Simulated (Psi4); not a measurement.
Input for Psi4:
```
memory 2 GB

molecule {
0 1
  F    -1.61349509    1.21520686    0.53379206
  Ge   -0.23699804    0.17845592    0.07832942
  Se   -1.13540302   -1.13504779   -1.75037667
  Se    1.46608172    1.78736815   -0.54423551
  Se    0.20678036   -1.05722556    2.11619387
  H     0.11028801   -1.86451552   -1.87766743
  H     2.39747593    0.72325235   -0.86107577
  H     1.32402066   -1.73941149    1.49429629
}

set basis sto-3g

energy('pbe0')
print_variables()
```

**Question.** What does this run give for the nuclear repulsion energy, number of basis functions?

**Answer.** 
The nuclear repulsion energy is 1478.1442 Eh and the number of basis functions comes out as 80.
